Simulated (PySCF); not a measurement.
# Spinor energies of Hs⁸²⁺ (hassium, charge +82)

Start: [Ar] 3d8; 3d3/2 filled at m_j = -3/2, -1/2, +1/2, +3/2; 3d5/2 filled at m_j = -1/2, +1/2, +3/2, +5/2. Calculated with PySCF 2.14 in an uncontracted even-tempered set (14 s from 35 bohr⁻², ratio 2.8; 13 p from 45 bohr⁻², ratio 2.8; 8 d from 45 bohr⁻², ratio 2.8; 3 f from 150 bohr⁻², ratio 3): generalised Hartree-Fock with the X2C-1e Hamiltonian and a Gaussian nucleus; one run each with spin-orbit coupling (SO) switched off, then screened by Boettger's factors.

```
spinor shell  electrons  ε, spin-free (eV)  ε, screened SO (eV)  weight of nominal j (screened SO)  rms radius, screened SO (bohr)
       1s1/2          2          -180976.0            -180744.7                              1.000                          0.0116
       2s1/2          2           -41503.0             -41428.0                              1.000                          0.0474
       2p1/2          2           -33618.9             -40428.8                              1.000                          0.0389
       2p3/2          4           -33618.9             -31551.9                              1.000                          0.0506
       3s1/2          2           -15370.9             -15349.3                              1.000                           0.120
       3p1/2          2           -13176.5             -14921.9                              1.000                           0.112
       3p3/2          4           -13176.5             -12621.5                              1.000                           0.134
       3d3/2          4           -11798.7             -12044.7                              1.000                           0.114
       3d5/2          4           -11798.7             -11625.7                              1.000                           0.119
```

| quantity | spin-free | screened SO |
| --- | --- | --- |
| E (hartree) | -35012.30132 | -35286.03058 |
| M_J | 4 | 4 |
| ⟨J²⟩ | 20.000 | 20.000 |
| ⟨L²⟩ | 12.000 | 13.804 |
| ⟨S²⟩ | 2.000 | 2.022 |

Each row is a mean over spinors that exchange with the open shell spreads, by up to 58.459 eV (3p3/2).

Breit and QED terms are absent; they matter most for the inner s and p1/2 levels.

Densities and radii are taken from the X2C orbitals without a picture-change correction, which distorts them close to the nucleus.

Without spin-orbit coupling the j labels of p, d and f shells carry no meaning; the spin-free column gives the mean over the occupied spinors of each nl shell.

Of two timed runs behind this, the shorter took 6.5 s of wall time and the longer 12 s, on one thread of Arm Neoverse V1. The hosts were shared with other jobs. Work shared with other runs, such as the integrals, isn't counted.
